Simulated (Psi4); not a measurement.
CH$_{5}$BF$_{2}$O$_{2}$ (SMILES CO.OB(F)F), singlet, at a GFN2-xTB geometry.

Here is a job for Psi4.
```
memory 2 GB

molecule mol {
0 1
  B     0.152093    0.330298    0.667704
  F    -0.036021    1.469961   -0.008537
  F     1.433062    0.113611    1.026335
  O    -0.869544   -0.182391    1.370028
  H    -0.629949   -0.898909    1.955189
  C    -0.879683   -0.712086   -1.777193
  O     0.254002   -0.843192   -0.931595
  H    -1.060604    0.331598   -2.039101
  H    -1.730428   -1.088592   -1.213572
  H    -0.738534   -1.309319   -2.680219
  H     1.028115   -0.461238   -1.365312
}

set basis def2-sv(p)
set reference rks

energy('pbe')
print_variables()
```

Q: Predict the total energy from PBE/def2-SV(P) run with Psi4.

A: -415.4773 Eh

Q: Give the number of basis functions at the level PBE/def2-SV(P).

A: 94

Q: Predict the nuclear repulsion energy from PBE/def2-SV(P).

A: 260.6088 Eh

Q: Predict the dipole moment from PBE/def2-SV(P).

A: 3.12 D
